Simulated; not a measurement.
No4+, configuration [Rn] 5f12. Method: Dirac Kohn-Sham, PBE, spin-unpolarised, spherical densities, point nucleus; open shells fill j = l - 1/2 first; computed with a radial shooting solver on a logarithmic mesh with Libxc functionals.

Radial electron density D(r) = 4 pi r^2 rho(r):

```
   r/bohr * D(r) (the largest magnitude, 202, reaches the edge; | marks zero)
0.0004902 |    *
0.0005662 |     *
0.0006591 |      *
0.0007612 |       *
0.0008791 |         *
 0.001015 |           *
 0.001182 |             *
 0.001365 |               *
 0.001576 |                  *
 0.001821 |                     *
 0.002119 |                        *
 0.002448 |                           *
 0.002827 |                               *
 0.003265 |                                  *
   0.0038 |                                      *
 0.004389 |                                        *
 0.005069 |                                           *
 0.005854 |                                             *
 0.006815 |                                             *
 0.007871 |                                             *
  0.00909 |                                            *
   0.0105 |                                          *
  0.01222 |                                        *
  0.01411 |                                       *
   0.0163 |                                       *
  0.01882 |                                        *
  0.02191 |                                           *
  0.02531 |                                                *
  0.02923 |                                                    *
  0.03376 |                                                      *
   0.0393 |                                                      *
  0.04538 |                                                   *
  0.05241 |                                               *
  0.06053 |                                            *
  0.07047 |                                             *
  0.08138 |                                                 *
  0.09398 |                                                     *
   0.1085 |                                                      *
   0.1264 |                                                *
   0.1459 |                                        *
   0.1685 |                                    *
   0.1946 |                                    *
   0.2266 |                                        *
   0.2617 |                                        *
   0.3022 |                                  *
    0.349 |                         *
   0.4063 |                 *
   0.4692 |              *
   0.5419 |              *
   0.6259 |              *
   0.7286 |            *
   0.8415 |         *
   0.9718 |       *
    1.122 |     *
    1.307 |   *
    1.509 |  *
    1.743 | *
    2.012 |*
    2.343 *
    2.706 *
    3.125 *
    3.609 *
    4.201 *
    4.852 *
```

D(r) has 4 maxima, at r = 0.00709, 0.0360, 0.102, 0.245 bohr, and minima at 0.0155, 0.0630, 0.178 bohr, inside which lie 2.15, 10.70, 30.33 electrons.

Cost: the run behind this needed 0.2 s on one thread (processor not recorded).
